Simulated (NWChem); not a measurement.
```json
[
 {"": "A", "SMILES": "C#CCC", "formula": "C4H6", "geometry optimised at": "PBE0/def2-SVP"},
 {"": "B", "SMILES": "[CH3][HfH3]", "formula": "CH6Hf", "geometry optimised at": "PBE0/def2-SVP"},
 {"": "C", "SMILES": "[NH2][Ti]([Cl])([Cl])[Cl]", "formula": "TiNH2Cl3", "geometry optimised at": "PBE0/def2-SVP"},
 {"": "D", "SMILES": "[GeH4]", "formula": "GeH4", "geometry optimised at": "PBE0/def2-SVP"}
]
```

Q: Rank by dipole moment, lowest first, as NWChem gives it at B3LYP/def2-SVP; def2 core potentials past Kr. Flexible species stand in one conformer each, which need not be the lowest.

A: D (0.00 D), A (0.74 D), B (1.16 D), C (3.14 D)
